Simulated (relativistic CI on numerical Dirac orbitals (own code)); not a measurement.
# Electric-dipole transitions in Bk⁹⁵⁺

Calculated at this level of theory: Dirac-Coulomb-Breit CI, separate exchange-only KLI orbitals for each configuration, model QED, unscaled Slater integrals (own radial code, finite nucleus).

CI space: 1s², 1s2s, 1s2p, 1s3s, 1s3p, 1s3d, 1s4s, 1s4p, 1s4d, 1s4f, 1s5s, 1s5p, 1s5d, 1s5f, 1s5g, 1s6s, 1s6p, 1s6d, 2s². Levels of other configurations are missing.

```tsv
λ vac (nm)	Lower	Upper	A (s⁻¹)	log gf	S velocity/length
0.01082	1s² ¹S0 [1]	1s2p ¹P°1 [7]	6.13e+16	-0.49	1.00
0.01139	1s² ¹S0 [1]	1s2p ³P°1 [3]	3.77e+16	-0.66	1.00
0.04143	1s2p ³P°1 [3]	1s4d ³D2 [23]	2.07e+15	-0.57	1.00
0.05077	1s2p ³P°2 [6]	1s4d ³D3 [27]	1.76e+15	-0.32	1.00
0.05236	1s2s ³S1 [2]	1s3p ³P°2 [12]	1.31e+15	-0.57	1.00
0.05267	1s2p ³P°1 [3]	1s3d ³D2 [13]	5.59e+15	0.07	1.00
0.05296	1s2p ³P°0 [4]	1s3d ³D1 [14]	3.72e+15	-0.33	1.00
0.05640	1s2s ³S1 [2]	1s3p ³P°1 [9]	1.94e+15	-0.56	1.00
0.06784	1s2p ³P°2 [6]	1s3d ³D3 [16]	5.38e+15	0.41	1.00
0.06807	1s2p ¹P°1 [7]	1s3d ¹D2 [17]	4.83e+15	0.22	1.00
0.13127	1s3p ³P°2 [12]	1s5d ³D3 [41]	2.95e+14	-0.27	1.00
0.13137	1s3d ³D2 [13]	1s5f ³F°3 [40]	3.99e+14	-0.14	1.00
0.13680	1s3d ³D3 [16]	1s5f ³F°4 [45]	3.87e+14	-0.01	1.00
0.13688	1s3d ¹D2 [17]	1s5f ¹F°3 [47]	3.68e+14	-0.14	1.00
0.15326	1s3p ³P°1 [9]	1s4d ³D2 [23]	4.23e+14	-0.13	1.00
0.18866	1s3p ³P°2 [12]	1s4d ³D3 [27]	5.87e+14	0.34	1.00
0.18887	1s3d ³D2 [13]	1s4f ³F°3 [26]	1.16e+15	0.64	1.00
0.18911	1s3d ³D1 [14]	1s4f ³F°2 [28]	1.04e+15	0.45	1.00
0.18921	1s3p ¹P°1 [15]	1s4d ¹D2 [29]	5.29e+14	0.15	1.00
0.19898	1s3d ³D3 [16]	1s4f ³F°4 [30]	1.16e+15	0.79	1.00
0.19913	1s3d ¹D2 [17]	1s4f ¹F°3 [31]	1.11e+15	0.66	1.00
0.21266	1s2s ³S1 [2]	1s2p ³P°2 [6]	1.62e+14	-0.26	1.01
0.21860	1s3p ³P°2 [12]	1s4s ³S1 [18]	2.42e+14	-0.28	1.01
0.40594	1s4p ³P°2 [22]	1s5d ³D3 [41]	1.20e+14	0.32	1.00
0.40638	1s4d ³D2 [23]	1s5f ³F°3 [40]	2.08e+14	0.56	1.00
0.40682	1s4d ³D1 [24]	1s5f ³F°2 [42]	1.88e+14	0.37	1.00
0.40699	1s4p ¹P°1 [25]	1s5d ¹D2 [43]	1.08e+14	0.13	1.00
0.42515	1s4d ³D3 [27]	1s5f ³F°4 [45]	2.19e+14	0.73	1.00
0.42515	1s4f ³F°3 [26]	1s5g ³G4 [44]	3.58e+14	0.94	1.00
0.42533	1s4f ³F°2 [28]	1s5g ³G3 [46]	3.40e+14	0.81	1.00
0.42544	1s4d ¹D2 [29]	1s5f ¹F°3 [47]	2.09e+14	0.60	1.00
0.43385	1s4f ³F°4 [30]	1s5g ³G5 [48]	3.60e+14	1.05	1.00
0.43398	1s4f ¹F°3 [31]	1s5g ¹G4 [49]	3.50e+14	0.95	1.00
0.47708	1s4p ³P°2 [22]	1s5s ³S1 [32]	7.94e+13	-0.09	1.00
0.71599	1s3s ³S1 [8]	1s3p ³P°2 [12]	2.64e+13	0.01	1.01
0.72786	1s3p ³P°1 [9]	1s3d ³D2 [13]	1.72e+13	-0.17	1.00
0.74803	1s5p ³P°2 [36]	1s6d ³D3 [58]	3.50e+13	0.31	1.00
0.74982	1s5p ¹P°1 [39]	1s6d ¹D2 [59]	3.18e+13	0.13	1.00
0.88780	1s5p ³P°2 [36]	1s6s ³S1 [50]	3.14e+13	0.05	1.00
1.7247	1s4s ³S1 [18]	1s4p ³P°2 [22]	6.46e+12	0.16	1.01
1.7501	1s4p ³P°1 [19]	1s4d ³D2 [23]	5.30e+12	0.09	1.01
3.4198	1s5s ³S1 [32]	1s5p ³P°2 [36]	2.11e+12	0.27	1.01
3.4672	1s5p ³P°1 [33]	1s5d ³D2 [37]	1.87e+12	0.23	1.01
5.9823	1s6s ³S1 [50]	1s6p ³P°2 [54]	8.40e+11	0.35	1.01
6.0623	1s6p ³P°1 [51]	1s6d ³D2 [55]	7.72e+11	0.33	1.02
```

Terms are leading LS components. Brackets give the number of a level in order of energy, since labels repeat. The list gives strong lines, with weight on those to low levels, among the lowest 59 of 60 levels, so that lines to higher ones, which can be the strongest, are missing. Levels whose partners in the same complex of configurations lie outside the list can be far off, and so can their lines. Rates are taken at the computed energies, electric ones in the length gauge. A velocity-to-length ratio far from 1 marks an uncertain rate.

At this charge energies of transitions that change n are usually good to better than 1 %, and those within a shell (Δn = 0) to a few per cent.

LS names give the leading component of a level, which can be under half, so a name can repeat, a term be missing and a line seem to break the LS rules.

Run time: a run of the calculation behind this took 1.4 s of wall time on one thread (processor not recorded).
